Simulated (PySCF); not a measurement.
FGeH3Mg, SMILES [F][Mg][GeH3]. Heavy atoms are numbered as in [Mg:1]([F:2])[GeH3:3]. Hydrogens are named by the atom that carries them.

The structure is a stationary point at PBE0-D3(BJ)/def2-TZVP.

Computed with PBE0/def2-TZVPD run with PySCF.

Mulliken values depend strongly on the basis, most of all with diffuse functions as here. Atomic charges (e), one atom of each kind:

| atom | Mulliken | meta-Löwdin | IAO |
|---|---|---|---|
| Mg1 | 0.88 | 1.37 | 1.46 |
| F2 | -0.68 | -0.88 | -0.90 |
| Ge3 (GeH3) | -0.50 | -0.38 | -0.37 |
| H on Ge3 | 0.10 | -0.04 | -0.06 |
